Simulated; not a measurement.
`N=[C](O)[AlH2]` + H₂ → `N=[CH][AlH2]` + H₂O  (hydrogenolysis of a C–O bond)

Isolated molecules relaxed with PBE0-D4/def2-TZVP; ΔE leaves out vibrations. CCSD(T)/CBS is the MP2 limit (def2-TZVPP, def2-QZVPP) plus CCSD(T) − MP2 in def2-TZVPP, frozen cores. This one scheme is used for every species. DFT in def2-TZVPP. B3LYP here is the variant with VWN-RPA as its local correlation; programs differ in this. HSE06 is defined as in plane-wave codes. One conformer a species, not always the lowest.

```tsv
level	ΔE (kcal/mol)	difference from CCSD(T)/CBS
LDA (SPW92)	4.9	8.9
PBE-D4	1.6	5.6
revPBE-D4	1.7	5.7
BLYP-D4	0.9	4.9
r2SCAN-D4	1.6	5.6
PBE0-D4	-0.7	3.3
r2SCANh-D4	0.7	4.7
r2SCAN0-D4	-0.4	3.6
HSE06-D4	-0.7	3.3
BHLYP-D4	-2.8	1.2
CAM-B3LYP-D4	-0.9	3.1
ωB97X-V	-0.9	3.1
ωB97M-V	-1.4	2.6
B2PLYP	-2.0	2.0
PBE-QIDH	-2.0	2.0
PBE	0.9	4.9
revPBE	-0.4	3.6
BLYP	-0.7	3.3
r2SCAN	1.4	5.4
PBE0	-1.2	2.8
B3LYP	-2.0	2.0
r2SCANh	0.5	4.5
r2SCAN0	-0.6	3.4
HSE06	-1.2	2.8
BHLYP	-3.6	0.4
CAM-B3LYP	-1.4	2.6
LC-ωPBE	-1.5	2.5
RPA@PBE/def2-TZVPP	-3.7	0.3
MP2/def2-SVP	0.0	4.0
CCSD/def2-SVP	-2.7	1.3
CCSD(T)/def2-SVP	-1.3	2.7
HF/def2-TZVPP	-6.3	-2.3
MP2/def2-TZVPP	-2.3	1.7
SCS-MP2/def2-TZVPP	-3.5	0.5
CCSD/def2-TZVPP	-4.8	-0.8
MP2/def2-QZVPP	-2.6	1.4
SCS-MP2/def2-QZVPP	-3.9	0.1
HF/CBS(def2)	-6.5	-2.5
MP2/CBS(def2)	-2.8	1.2
CCSD/CBS(def2)	-5.3	-1.3
CCSD(T)/CBS	-4.0	0
```

Largest T1 diagnostic among the species: 0.015.

In def2-TZVPP, CCSD(T) changes the Hartree–Fock value by +2.9 kcal/mol (the triples alone add +1.4 kcal/mol) and MP2 changes it by +4.1 kcal/mol. From PBE to PBE0 (25 % exact exchange), in def2-TZVPP and without D4, ΔE moves by −2.2 kcal/mol.

CCSD(T)/CBS has its own doubt, a few kJ/mol and more with outer-core shells, so smaller differences from it don't rank the levels.

Wall-clock times of runs on species here (2 to 8 atoms): CCSD(T)/def2-SVP single point (4 runs), 0.1 to 2.2 s each; CCSD(T)/def2-QZVPP single point (2 runs), 0.15 to 1.4 s each; B3LYP-D4/def2-TZVPP single point (4 runs), 0.1 to 3.6 s each; r2SCAN-D4/def2-TZVPP single point (4 runs), 0.2 to 4.9 s each; wB97M-V/def2-TZVPP single point (4 runs), 0.15 to 11 s each; PBE0-D4/def2-TZVP vibrational analysis (4 runs), 0.15 to 99 s each. They ran on 2 threads of Arm Neoverse V1 or Arm Neoverse V2 (where recorded). Some hosts were shared with other jobs. The program was a development build.
